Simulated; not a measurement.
Ideal-gas functions of Cl2H4SiSn, SMILES `[SiH3][SnH]([Cl])[Cl]` at 800 K and 1 bar, from a frequency run at PBE0-D4/def2-TZVP.

Molar mass 221.74 g/mol, point group Cs (symmetry number 1), electronic degeneracy 1, moments of inertia 299.337, 321.684, 518.052 u Å². Harmonic wavenumbers (cm⁻¹, unscaled): 67, 71, 90, 113, 306, 368, 370, 464, 484, 571, 579, 840, 930, 931, 1953, 2234, 2254, 2264.

Use S(trans) = R[1.5 ln M + 2.5 ln T − 1.1517]; rotational temperatures θ = 24.2544 K / I; S(rot) = R[ln(√π/σ · √(T³/θAθBθC)) + 1.5]; for each mode x = 1.438777 ν̃/T, S = R[x/(eˣ − 1) − ln(1 − e⁻ˣ)] and H = RT x/(eˣ − 1); 1 cm⁻¹ = 0.0119627 kJ/mol; R = 8.31446 J/(mol·K).

Problem. By hand: the entropy, in J/(mol·K).

Solution. Translation 196.7. Rotation: θ = 0.081, 0.0754, 0.0468 K, giving 134.5. Vibration, mode by mode: 25.91, 25.43, 23.46, 21.58, 13.38, 11.90, 11.85, 10.06, 9.73, 8.45, 8.34, 5.63, 4.94, 4.94, 1.15, 0.76, 0.74, 0.73, in all 189.0. Electronic 0.0. Sum 520.2 J/(mol·K).

Problem. By hand: H − E and G − E in kJ/mol, counted from the electronic energy.

Solution. Zero-point energy ½ × 14889 × 0.0119627 = 89.1; thermal vibration 65.1; translation, rotation and pV give 4 RT = 26.6. H − E = 180.8 kJ/mol, and G − E = 180.8 − 800 × 520.2/1000 = -235.4 kJ/mol.

Vibration gives 36 % of the entropy, 96.4 J/(mol·K) of it from the modes under 150 cm⁻¹: soft modes count most, and the harmonic formula is weakest for them.

Wall times of runs on this molecule (8 atoms): PBE0-D4/def2-TZVP relaxation, 21 s; PBE0-D4/def2-TZVP vibrational analysis, 1.8 min. They ran on 4 threads of Arm Neoverse V2. The hosts were shared, and the program was a development build.
